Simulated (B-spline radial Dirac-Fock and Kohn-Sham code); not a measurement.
X-ray scattering factor of Mt⁸⁹⁺

System: meitnerium as Mt⁸⁹⁺ in the configuration [Ar] 3d2 (predicted ground configuration).

The run's input, task.json:

```json
{"items": [{
  "Z": 109,
  "q": 89,
  "cfg": [[1, 0, 2], [2, 0, 2], [2, 1, 6], [3, 0, 2], [3, 1, 6], [3, 2, 2]],
  "A": 277,
  "rrms": 6.0196,
  "do": ["scatter"],
  "s": [0.0, 0.05, 0.1, 0.15, 0.2, 0.25, 0.3, 0.35, 0.4, 0.45, 0.5, 0.6, 0.7, 0.8, 0.9, 1.0, 1.1, 1.2, 1.4, 1.6, 1.8, 2.0, 2.5, 3.0, 3.5, 4.0, 5.0, 6.0],
  "pz": [0, 0.1, 0.2, 0.3, 0.4, 0.5, 0.6, 0.8, 1.0, 1.2, 1.4, 1.6, 1.8, 2.0, 2.5, 3.0, 4.0, 5.0, 7.0, 10.0, 15.0, 20.0, 30.0, 40.0, 60.0, 100.0],
  "hv_scatter": [2000, 8047.8, 10000, 17479.3, 20000, 50000, 100000, 500000]
}]}
```

Command: `python xray_run.py task.json out`

Level of theory: configuration-average Dirac-Fock orbitals; an atomic code on a B-spline grid. f₀ is the Fourier transform of the spherical electron density, S the Waller-Hartree incoherent function, and s = sin θ/λ.

```tsv
s (Å⁻¹)	f₀	S
0	20.000	0.000
0.05	19.997	0.003
0.1	19.988	0.012
0.15	19.974	0.028
0.2	19.953	0.050
0.25	19.927	0.077
0.3	19.895	0.111
0.35	19.858	0.151
0.4	19.814	0.197
0.45	19.766	0.248
0.5	19.711	0.305
0.6	19.586	0.436
0.7	19.440	0.588
0.8	19.274	0.760
0.9	19.088	0.950
1	18.883	1.158
1.1	18.661	1.381
1.2	18.422	1.618
1.4	17.901	2.127
1.6	17.328	2.672
1.8	16.715	3.242
2	16.071	3.826
2.5	14.397	5.283
3	12.744	6.662
3.5	11.222	7.916
4	9.898	9.029
5	7.913	10.857
6	6.670	12.237
```

f₀ starts at the number of electrons, 20, and has fallen to half at s ≈ 3.96 Å⁻¹. The sum of ⟨r²⟩ over the electrons is 0.1585 bohr².

Values without a named source are computed, but for edge energies of neutral atoms, which are taken from tables.
